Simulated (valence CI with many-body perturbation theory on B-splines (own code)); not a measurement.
**Forbidden lines of Bk91+**

Method: valence CI with perturbative core correlation (CI+MBPT): four valence electrons over a frozen Dirac-Fock core [He], radial functions for each j: 11 s, 11 p, 9 d, 7 f, 5 g, 2 h, 1 i, with the one-electron correlation potential Σ1 (screened to all orders), the two-electron term Σ2, the three-electron term Σ3, Breit, model QED; selected single and double excitations, second order for the rest (own B-spline code, finite nucleus).

No measured spectrum was set against this ion. As an estimate, large intervals hold to a few tenths of a per cent, small ones and those within an open d or f shell to about a per cent. Among the levels kept, up to 280 cm⁻¹ of a level comes from second order outside the variational space, and about a tenth of that is noise between levels of different J, which matters for small intervals.

Lines 1 to 46 of 46 in falling wavelength, among levels below 223220 × 10³ cm⁻¹, chosen from the decays that carry over 1 % of a level's rate. Wavelengths and rates use the calculated energies. Electric multipoles are in the length gauge, E1 and E2 with the static RPA response of the core. S is in atomic units (e²a₀⁴ for E2 and M2, e²a₀⁶ for E3), for M1 in squared Bohr magnetons. Weak lines are less certain than strong ones. Lines between different terms over intervals too small for the method are left out, as are lines whose strength nearly cancels. The highest levels of a list are the least certain.

Levels are named by their leading jj configuration (3d3/2^4 stands for four electrons in 3d with j = 3/2), which in mixed levels can hold well under half, so a name can repeat and another be missing. Letters in brackets count levels of one name in rising energy.

| λ vac (nm) | Upper | Lower | Type | A (s⁻¹) | S (a.u.) |
| --- | --- | --- | --- | --- | --- |
| 0.2399 | (2s 2p1/2 2p3/2^2) J=2 [a] | (2s 2p1/2^2 2p3/2) J=2 | M1 | 8.98e+11 | 2.30e+00 |
| 0.2384 | (2s^2 2p1/2 2p3/2) J=1 | (2s^2 2p1/2^2) J=0 | M1 | 7.89e+11 | 1.19e+00 |
| 0.2377 | (2s^2 2p1/2 2p3/2) J=2 | (2s^2 2p1/2^2) J=0 | E2 | 1.42e+10 | 4.80e-06 |
| 0.2360 | (2s^2 2p3/2 3p1/2) J=1 | (2s^2 2p1/2 3p1/2) J=0 | M1 | 4.06e+11 | 5.94e-01 |
| 0.2356 | (2s^2 2p3/2^2) J=2 | (2s^2 2p1/2 2p3/2) J=2 | M1 | 6.08e+11 | 1.47e+00 |
| 0.2349 | (2s^2 2p3/2^2) J=2 | (2s^2 2p1/2 2p3/2) J=1 | M1 | 6.03e+11 | 1.45e+00 |
| 0.2347 | (2s^2 2p3/2 3p3/2) J=3 | (2s^2 2p1/2 3p3/2) J=2 | M1 | 6.17e+11 | 2.07e+00 |
| 0.2323 | (2s^2 2p3/2 3p1/2) J=2 | (2s^2 2p1/2 3p1/2) J=1 | M1 | 6.16e+11 | 1.43e+00 |
| 0.2314 | (2s^2 2p3/2^2) J=0 | (2s^2 2p1/2 2p3/2) J=2 | E2 | 4.02e+10 | 2.38e-06 |
| 0.2308 | (2s^2 2p3/2^2) J=0 | (2s^2 2p1/2 2p3/2) J=1 | M1 | 1.26e+12 | 5.74e-01 |
| 0.2181 | (2s 2p1/2^2 2p3/2) J=2 | (2s^2 2p1/2^2) J=0 | M2 | 2.91e+09 | 6.41e-07 |
| 0.08193 | (2s 2p1/2^2 3p1/2) J=0 | (2s 2p1/2^2 2p3/2) J=1 | M1 | 1.07e+12 | 2.18e-02 |
| 0.08137 | (2s^2 2p3/2 3p1/2) J=2 | (2s^2 2p3/2^2) J=0 | E2 | 2.77e+12 | 4.40e-06 |
| 0.08136 | (2s^2 2p3/2 3p1/2) J=1 | (2s^2 2p3/2^2) J=0 | M1 | 3.54e+11 | 2.12e-02 |
| 0.08126 | (2s^2 2p1/2 3p1/2) J=1 | (2s^2 2p1/2 2p3/2) J=2 | E2 | 7.14e+12 | 6.78e-06 |
| 0.08126 | (2s^2 2p1/2 3p1/2) J=1 | (2s^2 2p1/2 2p3/2) J=2 | M1 | 9.10e+11 | 5.43e-02 |
| 0.08123 | (2s 2p1/2^2 3p1/2) J=0 | (2s 2p1/2^2 2p3/2) J=2 | E2 | 1.42e+13 | 4.50e-06 |
| 0.08117 | (2s^2 2p1/2 3p1/2) J=1 | (2s^2 2p1/2 2p3/2) J=1 | E2 | 7.15e+12 | 6.75e-06 |
| 0.08117 | (2s^2 2p1/2 3p1/2) J=1 | (2s^2 2p1/2 2p3/2) J=1 | M1 | 1.83e+11 | 1.09e-02 |
| 0.08086 | (2s^2 2p3/2 3p1/2) J=2 | (2s^2 2p3/2^2) J=2 | E2 | 1.00e+13 | 1.55e-05 |
| 0.08086 | (2s^2 2p3/2 3p1/2) J=2 | (2s^2 2p3/2^2) J=2 | M1 | 5.45e+11 | 5.34e-02 |
| 0.08086 | (2s^2 2p3/2 3p1/2) J=1 | (2s^2 2p3/2^2) J=2 | E2 | 7.19e+12 | 6.66e-06 |
| 0.08086 | (2s^2 2p3/2 3p1/2) J=1 | (2s^2 2p3/2^2) J=2 | M1 | 9.04e+11 | 5.32e-02 |
| 0.08082 | (2s^2 2p1/2 3p1/2) J=0 | (2s^2 2p1/2 2p3/2) J=2 | E2 | 1.42e+13 | 4.38e-06 |
| 0.08074 | (2s^2 2p1/2 3p1/2) J=0 | (2s^2 2p1/2 2p3/2) J=1 | M1 | 1.06e+12 | 2.06e-02 |
| 0.07379 | (2s^2 2p3/2 3p3/2) J=2 | (2s^2 2p3/2^2) J=0 | E2 | 3.10e+12 | 3.02e-06 |
| 0.07378 | (2s 2p1/2 2p3/2 3p3/2) J=3 | (2s 2p1/2 2p3/2^2) J=2 [a] | E2 | 4.98e+12 | 6.81e-06 |
| 0.07367 | (2s^2 2p1/2 3p3/2) J=2 | (2s^2 2p1/2 2p3/2) J=2 | E2 | 5.36e+12 | 5.19e-06 |
| 0.07366 | (2s^2 2p1/2 3p3/2) J=1 | (2s^2 2p1/2 2p3/2) J=2 | E2 | 3.85e+12 | 2.23e-06 |
| 0.07360 | (2s^2 2p1/2 3p3/2) J=2 | (2s^2 2p1/2 2p3/2) J=1 | E2 | 2.32e+12 | 2.24e-06 |
| 0.07359 | (2s^2 2p1/2 3p3/2) J=1 | (2s^2 2p1/2 2p3/2) J=1 | E2 | 3.87e+12 | 2.24e-06 |
| 0.07357 | (2s^2 2p3/2 3p3/2) J=3 | (2s^2 2p3/2^2) J=2 | E2 | 6.15e+12 | 8.29e-06 |
| 0.07357 | (2s^2 2p3/2 3p3/2) J=1 | (2s^2 2p3/2^2) J=2 | E2 | 5.10e+12 | 2.94e-06 |
| 0.07319 | (2s^2 2p3/2 3p3/2) J=0 | (2s^2 2p3/2^2) J=2 | E2 | 1.52e+13 | 2.85e-06 |
| 0.05643 | (2s 2p1/2 2p3/2 3p3/2) J=3 | (2s 2p1/2^2 2p3/2) J=2 | E2 | 2.19e+12 | 7.82e-07 |
| 0.05624 | (2s^2 2p1/2 3p3/2) J=2 | (2s^2 2p1/2^2) J=0 | E2 | 7.90e+12 | 1.98e-06 |
| 0.05623 | (2s^2 2p1/2 3p3/2) J=1 | (2s^2 2p1/2^2) J=0 | M1 | 7.40e+11 | 1.46e-02 |
| 0.05607 | (2s^2 2p3/2 3p3/2) J=3 | (2s^2 2p1/2 2p3/2) J=2 | E2 | 4.04e+12 | 1.40e-06 |
| 0.05607 | (2s^2 2p3/2 3p3/2) J=3 | (2s^2 2p1/2 2p3/2) J=2 | M1 | 5.68e+11 | 2.60e-02 |
| 0.05606 | (2s^2 2p3/2 3p3/2) J=1 | (2s^2 2p1/2 2p3/2) J=2 | E2 | 1.08e+13 | 1.60e-06 |
| 0.05603 | (2s^2 2p3/2 3p3/2) J=3 | (2s^2 2p1/2 2p3/2) J=1 | E2 | 6.04e+12 | 2.08e-06 |
| 0.05595 | (2s^2 2p3/2 3p3/2) J=2 | (2s^2 2p1/2 2p3/2) J=2 | E2 | 6.87e+12 | 1.68e-06 |
| 0.05591 | (2s^2 2p3/2 3p3/2) J=2 | (2s^2 2p1/2 2p3/2) J=1 | E2 | 3.00e+12 | 7.32e-07 |
| 0.05584 | (2s^2 2p3/2 3p3/2) J=0 | (2s^2 2p1/2 2p3/2) J=2 | E2 | 1.18e+13 | 5.74e-07 |
| 0.05486 | (2s 2p1/2^2 3d3/2) J=2 | (2s^2 2p1/2^2) J=0 | E2 | 4.94e+13 | 1.10e-05 |
| 0.05395 | (2s 2p1/2^2 3d5/2) J=2 | (2s^2 2p1/2^2) J=0 | E2 | 8.67e+13 | 1.77e-05 |

Timing: the run behind this took 3.6 min of wall time on one thread of Arm Neoverse V1. The host was shared with other jobs.
